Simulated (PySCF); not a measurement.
Structure problem from calculated spectra and properties.

Formula: C5H14GaN.

| Quantity | Value |
| --- | --- |
| NMR, other nuclei | isotropic shieldings of nuclei other than C and H, by class: 237 (1 N), 1454 (1 Ga) ppm [GIAO B3LYP/pcSseg-1] |
| UV, strongest line | among the 10 lowest singlet transitions: S8 at 7.18 eV (173 nm, f = 0.197) [TDDFT CAM-B3LYP/def2-SVPD] |
| Valence photoelectron | vertical ionisation energy: 8.37 eV [ΔSCF CAM-B3LYP/def2-SVPD] |
| Rotational structure | rotational constants A, B, C: 2.609, 1.141, 0.892 GHz [PBE0-D3(BJ)/def2-SVP] |
| 13C NMR | chemical shifts (computed TMS as zero) by class: 150.2 (1 C), 121.4 (1 C), 45.3 (1 C), 25.4 (1 C), 21.9 (1 C) ppm [GIAO B3LYP/pcSseg-1] |
| Dipole | 4.96 D [CAM-B3LYP/def2-SVPD] |
| Polarisability | 105.4 au [CAM-B3LYP/def2-SVPD] |
| 1H NMR | chemical shifts (computed TMS as zero) by class: 6.29 (1 H), 5.24 (1 H), 5.00 (1 H), 4.32 (1 H), 4.11 (1 H), 2.39 (1 H), 2.22 (1 H), 1.41 (3 H), 1.23 (3 H), 0.41 (1 H) ppm [GIAO B3LYP/pcSseg-1] |
| XPS | C1s 289.1, C1s 289.6, C1s 290.0, C1s 290.0, C1s 290.0, N1s 407.1 eV [ΔSCF SCAN, pcX-2 on the ionised atom, pcseg-1 elsewhere, spin-free X2C] |

The electronic properties come from PySCF, for the isolated species, density fitting. Levels stand in brackets. Geometry: PBE0-D3(BJ)/def2-SVP, one conformer, isolated molecule. Relativistic effects, spin–orbit coupling among them, are left out (core-ionisation runs apart) although an element past zinc is present. Each NMR value is the plain mean over a class of atoms that symmetry, rotation or inversion makes alike.

**Question.** What is the compound? Reason from the data.

**Answer.** Numbering: `[CH2:1]=[CH:2][CH2:3][C@@H:4]([CH3:5])[GaH2-:6][NH3+:7]`. 5 carbons fall into 5 classes; from least to most shielded: alkene CH carbon [C2] (150.2 ppm), terminal =CH2 carbon [C1] (121.4 ppm), allylic carbon [C3] (45.3 ppm), sp3 CH carbon [C4] (25.4 ppm), methyl carbon [C5] (21.9 ppm). Hydrogen classes from least to most shielded: 1 H on an alkene CH carbon, C2 (6.29 ppm), 1 H on a terminal =CH2 carbon, C1 (5.24 ppm), 1 H on a terminal =CH2 carbon, C1 (5.00 ppm), 1 H on a gallium bonded to C, N and 2 H, Ga6 (4.32 ppm), 1 H on a gallium bonded to C, N and 2 H, Ga6 (4.11 ppm), 1 H on an allylic carbon, C3 (2.39 ppm), 1 H on an allylic carbon, C3 (2.22 ppm), 3 H on a nitrogen bonded to Ga and 3 H, N7 (1.41 ppm), 3 H on a methyl carbon, C5 (1.23 ppm, a mean of values up to 0.6 ppm apart in this geometry), 1 H on an sp3 CH carbon, C4 (0.41 ppm). The other shieldings belong to: 237 ppm, nitrogen bonded to Ga and 3 H [N7]; 1454 ppm, gallium bonded to C, N and 2 H [Ga6]. The core levels belong to: C1s 289.1 eV, sp3 CH carbon [C4]; C1s 289.6 eV, terminal =CH2 carbon [C1]; C1s 290.0 eV, alkene CH carbon [C2]; C1s 290.0 eV, allylic carbon [C3]; C1s 290.0 eV, methyl carbon [C5]; N1s 407.1 eV, nitrogen bonded to Ga and 3 H [N7]. No core level of Ga was computed. The hole state at 290.0 eV has ⟨S²⟩ = 0.84 against 0.75, so that value is less sure. The first electron is taken from the HOMO, whose largest Löwdin shares are 0.34 on the sp3 CH carbon, 0.21 on the gallium bonded to C, N and 2 H, 0.08 on the allylic carbon and 0.07 on the methyl carbon. The optimised geometry has point group C1 and is an asymmetric top. Structure: `C=CC[C@@H](C)[GaH2-][NH3+]`. Computed isomers that give other values at the same levels: `C[N+](C)([GaH3-])C1CC1` (13C chemical shifts (computed TMS as zero) by class: 48.8 (2 C), 44.6 (1 C), 7.4 (2 C) ppm); `C=CC[N+](C)(C)[GaH3-]` (13C chemical shifts (computed TMS as zero) by class: 138.5 (1 C), 132.6 (1 C), 63.0 (1 C), 44.0 (2 C) ppm); `C[N+]1(C)CC[CH2][GaH2-]1` (vertical ionisation energy: 8.79 eV). The assignments are read from this structure; whether some other isomer fits the data as well wasn't checked. The mirror image fits equally. NMR values of atoms bound to Ga lack the spin–orbit term that these neighbours bring.

Conformer computed: `[CH2:1]=[CH:2][CH2:3][C@@H:4]([CH3:5])[GaH2-:6][NH3+:7]`: C1–C2–C3–C4 -112°, C2–C3–C4–C5 -72°, C3–C4–Ga6–N7 159°.

Cost: 7 timed runs behind this (inputs of 21 atoms) needed 74 s to 16 min of wall time each (median 4 min), on one thread of Arm Neoverse N1 or Intel Xeon at 2.5 GHz (where recorded). Among them: B3LYP/pcSseg-1 NMR shielding (3 runs), 74 s to 2 min each; PBE0-D3(BJ)/def2-SVP geometry optimisation, 6 min; TDDFT CAM-B3LYP/def2-SVPD (2 runs), 14 to 16 min each. The times give a sense of scale, and aren't a controlled comparison. Some hosts were shared with other jobs.
